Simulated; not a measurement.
Values are calculated unless marked as measured or tabulated.
Species: Tl LXI. Configuration: [Ne] 3s2 3p5 3d3 4s1 (not the ground configuration). Level of theory: Dirac Kohn-Sham, SOGGA, spin-unpolarised, spherical densities, finite nucleus; open shells are shared between the two j in proportion to 2j + 1; Fermi nuclear charge, rms radius 5.4759 fm (a radial shooting solver on a logarithmic mesh with Libxc functionals).

Radial electron density D(r) = 4 pi r^2 rho(r):

```
   r/bohr * D(r) (the largest magnitude, 141, reaches the edge; | marks zero)
0.0008839 |   *
 0.001124 |     *
 0.001417 |       *
 0.001802 |          *
 0.002272 |             *
 0.002865 |                  *
 0.003642 |                        *
 0.004593 |                              *
 0.005839 |                                    *
 0.007364 |                                         *
 0.009362 |                                            *
  0.01181 |                                             *
  0.01501 |                                           *
  0.01893 |                                        *
  0.02406 |                                       *
  0.03035 |                                           *
  0.03858 |                                                  *
  0.04865 |                                                      *
  0.06135 |                                                *
  0.07799 |                                   *
  0.09836 |                           *
    0.125 |                            *
   0.1577 |                            *
   0.2005 |                  *
   0.2528 |       *
   0.3214 |  *
   0.4053 |*
   0.5152 *
   0.6498 *
    0.826 *
```

D(r) has 3 maxima, at r = 0.0108, 0.0479, 0.141 bohr, and minima at 0.0222, 0.105 bohr, inside which lie 2.08, 10.98 electrons.

Cost: the run behind this needed 0.08 s on one thread (processor not recorded).
